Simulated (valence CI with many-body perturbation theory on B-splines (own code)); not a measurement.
Level structure of Rn LXXXI

Level of theory: relativistic CI+MBPT: four valence electrons over a frozen Dirac-Fock core [He], a basis of 11 s, 11 p, 10 d, 8 f, 5 g, 2 h functions for each j, with the one-electron correlation potential Σ1 (screened to all orders), the two-electron term Σ2, the three-electron term Σ3, Breit, model QED; selected single and double excitations, second order for the rest, scaled by the run's own slope (own B-spline code, finite nucleus).

No measured spectrum was set against this ion. As an estimate, large intervals hold to a few tenths of a per cent, small ones and those within an open d or f shell to about a per cent. Among the levels kept, up to 1100 cm⁻¹ of a level comes from second order outside the variational space, and about a tenth of that is noise between levels of different J, which matters for small intervals.

Levels 136 to 180 of 181, with energies above the lowest level, (2s^2 2p1/2^2) J=0. "Leading %" is the weight of the configuration and term that name the level; weights of strongly mixed levels are sums over their largest components and can fall short. In the jj column 3d3/2^4 stands for four electrons in 3d with j = 3/2. Lifetimes count E1, E2, E3, M1 and M2 decay at the calculated energies, and are blank where another channel may lead or the interval is too uncertain; long ones can be off by a factor of two.

```
No.  Configuration  Term  J  E (Ry)  Leading %      g  Lifetime    Second component                   Leading jj
136      2s2 2p 4p    3P  0  1482.7         67          4.73 fs   33 % 2s2 2p 4p 1S     2s^2 2p1/2 4p1/2 (100 %)
137      2s 2p2 4s    5P  1  1504.1         38  1.956   3.05 fs   31 % 2s 2p2 4s 3S         2s 2p1/2^2 4s (95 %)
138      2s 2p2 4s    3P  0  1505.4         68          2.80 fs   32 % 2s 2p2 4s 1S        2s 2p1/2^2 4s (100 %)
139      2s 2p2 4p   3P°  0  1507.9         54          4.61 fs  40 % 2s 2p2 4p 5D°     2s 2p1/2^2 4p1/2 (100 %)
140      2s 2p2 4p   3P°  1  1507.9         32  1.301   1.18 fs  19 % 2s 2p2 4p 5D°      2s 2p1/2^2 4p1/2 (97 %)
141      2s2 2p 4p    3D  2  1507.9         50  1.140   8.86 fs   33 % 2s2 2p 4p 1D     2s^2 2p1/2 4p3/2 (100 %)
142      2s2 2p 4p    3P  1  1508.0         47  1.529   8.25 fs   28 % 2s2 2p 4p 3S      2s^2 2p1/2 4p3/2 (95 %)
143      2s2 2p 4d   3F°  2  1510.1         75  0.739   2.29 fs  20 % 2s2 2p 4d 1D°     2s^2 2p1/2 4d3/2 (100 %)
144      2s2 2p 4d   3D°  1  1511.0         49  0.849    647 as  32 % 2s2 2p 4d 1P°      2s^2 2p1/2 4d3/2 (97 %)
145      2s2 2p 4d   3P°  2  1517.2         48  1.288    793 as  36 % 2s2 2p 4d 3D°     2s^2 2p1/2 4d5/2 (100 %)
146      2s2 2p 4d   3F°  3  1517.3         45  1.090    784 as  33 % 2s2 2p 4d 1F°     2s^2 2p1/2 4d5/2 (100 %)
147      2s2 2p 4f    3G  3  1518.6         73  0.803   1.56 fs   19 % 2s2 2p 4f 1F     2s^2 2p1/2 4f5/2 (100 %)
148      2s2 2p 4f    3F  2  1518.6         44  0.887   1.52 fs   33 % 2s2 2p 4f 1D     2s^2 2p1/2 4f5/2 (100 %)
149      2s2 2p 4f    3G  4  1521.7         42  1.065   1.61 fs   33 % 2s2 2p 4f 1G     2s^2 2p1/2 4f7/2 (100 %)
150      2s2 2p 4f    3D  3  1521.7         54  1.199   1.60 fs   30 % 2s2 2p 4f 3F     2s^2 2p1/2 4f7/2 (100 %)
151      2s 2p2 4p   3P°  2  1534.3         38  1.486   8.82 fs  18 % 2s 2p2 4p 5P°     2s 2p1/2^2 4p3/2 (100 %)
152      2s 2p2 4p   3D°  1  1534.5         29  1.156   1.66 fs  22 % 2s 2p2 4p 1P°     2s 2p1/2^2 4p3/2 (100 %)
153      2s 2p2 4d    3D  1  1536.6         48  0.490   2.35 fs   33 % 2s 2p2 4d 5F     2s 2p1/2^2 4d3/2 (100 %)
154      2s 2p2 4d    3D  2  1536.8         30  1.092   2.26 fs   15 % 2s 2p2 4d 3F     2s 2p1/2^2 4d3/2 (100 %)
155      2s 2p2 4d    3D  3  1543.5         39  1.320    784 as   16 % 2s 2p2 4d 5D     2s 2p1/2^2 4d5/2 (100 %)
156      2s 2p2 4d    3D  2  1544.0         26  1.051    786 as   24 % 2s 2p2 4d 3F     2s 2p1/2^2 4d5/2 (100 %)
157      2s 2p2 4f   3F°  3  1544.8         29  1.035   1.57 fs  15 % 2s 2p2 4f 3G°     2s 2p1/2^2 4f5/2 (100 %)
158      2s 2p2 4f   3F°  2  1544.8         47  0.657   1.58 fs  30 % 2s 2p2 4f 5G°     2s 2p1/2^2 4f5/2 (100 %)
159      2s 2p2 4f   3F°  4  1547.8         40  1.238   1.62 fs  17 % 2s 2p2 4f 5D°     2s 2p1/2^2 4f7/2 (100 %)
160      2s 2p2 4f   3F°  3  1548.0         27  1.025   1.63 fs  22 % 2s 2p2 4f 3G°     2s 2p1/2^2 4f7/2 (100 %)
161      2s 2p2 3s    5P  3  1551.8         65  1.500   3.94 fs   35 % 2s 2p2 3s 3D        2s 2p3/2^2 3s (100 %)
162      2s 2p2 3s    3P  2  1554.5         56  1.329   1.53 fs   19 % 2s 2p2 3s 3D        2s 2p3/2^2 3s (100 %)
163      2s 2p2 3s    3S  1  1562.2         67  1.940   2.14 fs   17 % 2s 2p2 3s 5P        2s 2p3/2^2 3s (100 %)
164      2s 2p2 3p   3P°  2  1562.6         26  1.536   2.63 fs  26 % 2s 2p2 3p 5P°     2s 2p3/2^2 3p1/2 (100 %)
165      2s 2p2 3p   3D°  3  1562.6         41  1.279   1.09 fs  21 % 2s 2p2 3p 5D°     2s 2p3/2^2 3p1/2 (100 %)
166      2s 2p2 3s    1P  1  1562.8         39  0.951   1.28 fs   32 % 2s 2p2 3s 3D        2s 2p3/2^2 3s (100 %)
167      2s 2p2 3s    3P  2  1563.3         61  1.341   3.52 fs   18 % 2s 2p2 3s 1D        2s 2p3/2^2 3s (100 %)
168      2s 2p2 3s    1S  0  1565.4         67          2.69 fs   32 % 2s 2p2 3s 3P        2s 2p3/2^2 3s (100 %)
169      2s 2p2 3p   3P°  1  1572.4         33  1.287   1.01 fs  18 % 2s 2p2 3p 3S°      2s 2p3/2^2 3p1/2 (99 %)
170      2s 2p2 3p   3P°  1  1572.4         50  1.274   1.05 fs  22 % 2s 2p2 3p 1P°     2s 2p3/2^2 3p1/2 (100 %)
171      2s 2p2 3p   3P°  0  1572.5         79          19.9 fs  17 % 2s 2p2 3p 5D°     2s 2p3/2^2 3p1/2 (100 %)
172      2s 2p2 3p   3D°  2  1572.5         32  1.027   1.59 fs  24 % 2s 2p2 3p 3F°      2s 2p3/2^2 3p1/2 (99 %)
173         2p3 3s   5S°  2  1584.8         55  1.563   4.41 fs     34 % 2p3 3s 3D°     2p1/2 2p3/2^2 3s (100 %)
174         2p3 3s   3S°  1  1585.9         55  1.283   1.42 fs     44 % 2p3 3s 3D°      2p1/2 2p3/2^2 3s (99 %)
175         2p3 3s   3D°  3  1586.4        100  1.284   3.76 fs                         2p1/2 2p3/2^2 3s (100 %)
176         2p3 3s   1D°  2  1587.4         66  1.003   1.53 fs     32 % 2p3 3s 3D°     2p1/2 2p3/2^2 3s (100 %)
177         2p3 3s   3P°  0  1592.1        100          2.82 fs                         2p1/2 2p3/2^2 3s (100 %)
178         2p3 3s   3P°  1  1592.2         66  1.284   2.24 fs     33 % 2p3 3s 1P°      2p1/2 2p3/2^2 3s (99 %)
179         2p3 3p    5P  1  1592.4         46  1.620    636 as      22 % 2p3 3p 3D  2p1/2 2p3/2^2 3p1/2 (100 %)
180         2p3 3p    3F  2  1592.9         34  1.178    637 as      20 % 2p3 3p 5P  2p1/2 2p3/2^2 3p1/2 (100 %)
```

Where two levels of one J and parity lie close, their mixing, g and order are uncertain.

Time and hardware: the run behind this took 1.8 min on one thread of Arm Neoverse V1. The host was shared, so the time is rough.
